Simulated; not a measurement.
```xyz
7

F     1.0510    1.4011   -1.3989
Ge    0.4953   -0.0903   -0.7248
C    -0.3717   -0.0457    0.9461
O    -1.2321    0.0031   -0.2164
H     0.8632   -1.2070   -1.6847
H    -0.4747   -0.9407    1.5584
H    -0.3311    0.8795    1.5203
```

Charge 0, multiplicity 1.

List the ωB97M-V/def2-TZVPP orbital energies in eV. (Estimate.)

The calculation gave: Occupied: -10867.80, -1363.55, -1211.30, -1211.27, -1211.24, -677.14, -526.10, -283.32, -175.46, -124.75, -124.72, -124.63, -37.98, -37.64, -37.51, -37.47, -37.45, -34.85, -30.82, -21.09, -18.54, -16.00, -15.31, -14.65, -14.57, -14.21, -12.99, -10.70, -9.83. Lowest empty: 0.98, 2.17, 2.57, 3.54, 4.45, 4.62, 5.65, 6.01.

Wall-clock time of a run on this molecule: wB97M-V/def2-TZVPP single point, 11 s. It ran on 2 threads of Arm Neoverse V1. Shared host; development build.
